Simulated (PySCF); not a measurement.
Stretching AtF

Set-up: PySCF, scalar-relativistic core potentials, basis sets At aug-cc-pVDZ-PP with ECP60, F aug-cc-pVDZ. Energies in eV from At + F in their ground configurations at the same level. State: ¹Σ⁺ (singlet), closed shell.

All columns are PBE0. A positive dipole means At(−)F(+).

```csv
R (Å),E (eV),μ (D),Mulliken charge on At (basis-dependent),HOMO (eV),LUMO (eV),Mayer bond order,⟨S²⟩
1.754,-1.360,-1.25,0.65,-7.28,-2.27,0.26,0.00
1.835,-2.150,-1.68,0.61,-7.45,-2.75,0.39,0.00
1.917,-2.568,-2.08,0.58,-7.61,-3.23,0.50,0.00
1.978,-2.708,-2.36,0.56,-7.73,-3.57,0.56,0.00
2.039,-2.740,-2.62,0.53,-7.84,-3.91,0.61,0.00
2.100,-2.693,-2.87,0.52,-7.94,-4.23,0.66,0.00
2.182,-2.542,-3.18,0.50,-8.07,-4.63,0.70,0.00
2.284,-2.263,-3.53,0.48,-8.21,-5.08,0.74,0.00
2.406,-1.862,-3.91,0.46,-8.36,-5.56,0.78,0.00
2.569,-1.297,-4.35,0.44,-8.52,-6.09,0.81,0.00
```

A fit through these points gives, at Re = 2.030 Å, μ = -2.59 D and dμ/dR = -4.22 D/Å; the reduced mass is 17.42 u.

Problem. How strong is the fundamental in the double-harmonic approximation, I = 42.26·(dμ/dR)²/μred km/mol?

Solution. I = 42.26·(-4.22)²/17.42 = 43.2 km/mol at PBE0.

These are scalar-relativistic numbers at best; spin–orbit coupling would shift them, the dissociation energy most.
